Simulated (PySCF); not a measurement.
The aim was a calculation of BaCl (SMILES [Cl][Ba]), doublet, geometry from GFN2-xTB (such geometries of metal compounds can be far from the true shape) (the spin is typed, not shown lowest) (core potentials on Ba) with CASSCF(7,5)/def2-SVP (PySCF).

The PySCF input:
```python
from pyscf import gto, scf, mcscf
import numpy

mol = gto.M(
    atom='''
Ba   -0.00000000   -0.00000000   -0.58554173
Cl    0.00000000    0.00000000    1.92884336
''',
    basis='def2-svp',
    ecp={'Ba': 'def2-svp'},
    spin=1,
    verbose=4,
)

mf = scf.ROHF(mol)
mf.kernel()
mc = mcscf.CASSCF(mf, 5, 7)
mc.fix_spin_(ss=0.75)
mc.max_cycle_macro = 1
mc.kernel()
occ = numpy.linalg.eigvalsh(mc.fcisolver.make_rdm1(mc.ci, mc.ncas, mc.nelecas))[::-1]
ss = mc.fcisolver.spin_square(mc.ci, mc.ncas, mc.nelecas)[0]
print('natural occupations', occ.round(4), ' <S^2>', round(ss, 4))
```

Output, abridged:

```
CAS (4e+3e, 5o), ncore = 10, nvir = 26
max_cycle_macro = 1
max_cycle_micro = 4
conv_tol = 1e-07
conv_tol_grad = None
orbital rotation max_stepsize = 0.02
orbital rotation threshold for CI restart = 0.01
augmented hessian ah_max_cycle = 30
augmented hessian ah_conv_tol = 1e-12
augmented hessian ah_linear dependence = 1e-14
augmented hessian ah_level shift = 1e-08
augmented hessian ah_start_tol = 2.5
augmented hessian ah_start_cycle = 3
augmented hessian ah_grad_trust_region = 3
kf_trust_region = 3
kf_interval = 4
ci_response_space = 4
ci_grad_trust_region = 3
with_dep4 0
natorb = False
canonicalization = True
sorting_mo_energy = False
ao2mo_level = 2
internal_rotation = False
******** <class 'pyscf.fci.addons.SpinPenaltyFCISolver'> ********
max. cycles = 50
conv_tol = 1e-08
davidson only = True
linear dependence = 1e-12
level shift = 0.001
max iter space = 12
nroots = 1
pspace_size = 400
spin = None
CASCI E = -484.514626232303  S^2 = 0.7500000
Set conv_tol_grad to 0.000316228
macro iter   1 (  7 JK    2 micro), CASSCF E = -484.514640239929  dE = -1.40076262e-05  S^2 = 0.7500000
               |grad[o]|=0.00019  |grad[c]|=0.0018  |ddm|=0.00421  |maxRot[o]|=0.0699
1-step CASSCF not converged,   1 macro (  7 JK   2 micro) steps
CASSCF canonicalization
Density matrix diagonal elements [1.99999827e+00 1.99999918e+00 1.99992411e+00 9.99929371e-01
 1.49078132e-04]
CASSCF energy = -484.514640239929
CASCI E = -484.514640239929  E(CI) = -9.89121074526849  S^2 = 0.7500000
natural occupations [2.0000e+00 2.0000e+00 1.9999e+00 9.9990e-01 1.0000e-04]  <S^2> 0.75
```

Why isn't this the intended calculation, and what should change?

max_cycle_macro is too small. The run doesn't converge: `1-step CASSCF not converged,   1 macro (  7 JK   2 micro) steps`. Mend: leave the default.
```diff
 mc.fix_spin_(ss=0.75)
-mc.max_cycle_macro = 1
 mc.kernel()
```
The mended run converges to -484.52221 Eh.
